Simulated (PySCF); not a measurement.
PBE against PBE0 for molecules with a metal or metalloid centre: dipole moment.

Values in D, from PySCF. Where two bases are given, the first is that of PBE. PBE0 is a level with its own limits.

```csv
system,basis,PBE,PBE0,PBE − PBE0
Al(OH)3(NH3) singlet,def2-TZVP,2.89,2.88,0.01
Ge(Br)(OH)3 singlet,def2-TZVP,0.82,0.97,-0.15
In2(mu-NH2)2(Cl)4 singlet,def2-TZVP,0.00,0.00,0.00
Mo(CO)6 singlet,def2-TZVP,0.00,0.00,0.00
Al(OH)3(SH2) singlet,def2-TZVP,1.42,1.43,-0.01
Al(Me)2(NMe2) singlet,def2-SVP,0.41,0.31,0.09
cyclopentasilane singlet,def2-TZVP,0.00,0.00,0.00
Ge(NH2)3(NMe2) singlet,def2-SVP,1.92,1.93,-0.01
Ge(OH)2(OSiH3)2 singlet,def2-TZVP,0.70,0.74,-0.04
B(Me)(OMe)(NH2) singlet,def2-TZVP,2.12,2.15,-0.02
Se(Cl)(SeH) singlet,def2-TZVP,1.82,1.85,-0.03
CB(C)[S][Al]([OH])[OH] singlet,def2-TZVP,2.05,2.12,-0.07
Sn(F)2(OH)(NH2) singlet,def2-TZVP,2.32,2.38,-0.06
B(All)(H)(OH) singlet,def2-TZVP,1.62,1.64,-0.01
Sn(Cl)2(I)2 singlet,def2-TZVP,1.53,1.59,-0.06
CB(C)C[CH2][GeH3] singlet,def2-SVP,0.97,0.94,0.03
In(Br)(OH)(NH2) singlet,def2-TZVP,1.67,1.67,0.00
Ga(H)(Br)(Me) singlet,def2-TZVP,2.41,2.52,-0.11
[CH3][Al]([CH3])[Ge]([CH3])([CH3])[CH3] singlet,def2-SVP,1.34,1.43,-0.10
Se(F)(GeH3) singlet,def2-TZVP,2.10,2.30,-0.21
C[SiH2][N](C)[Al]([CH3])[CH3] singlet,def2-SVP,0.84,0.83,0.01
Si(OH)2(OMe)(iPr) singlet,def2-SVP,0.50,0.64,-0.14
F[Si](F)(F)/C=C/[Si](Cl)(Cl)Cl singlet,def2-TZVP,0.88,0.93,-0.04
Si(H)2(Me)(OMe) singlet,def2-TZVP,0.13,0.23,-0.09
```

Task: What do these rows say about the size and sign of the difference from PBE0?

Result: The mean difference from PBE0 is -0.04 D (median -0.03) and the mean absolute one 0.05 D (median 0.04); PBE lies above in 5 and below in 19 of 24 cases. It is closest for cyclopentasilane singlet (0.00), Mo(CO)6 singlet (0.00), In2(mu-NH2)2(Cl)4 singlet (0.00) and furthest off for Se(F)(GeH3) singlet (-0.21), Ge(Br)(OH)3 singlet (-0.15), Si(OH)2(OMe)(iPr) singlet (-0.14).
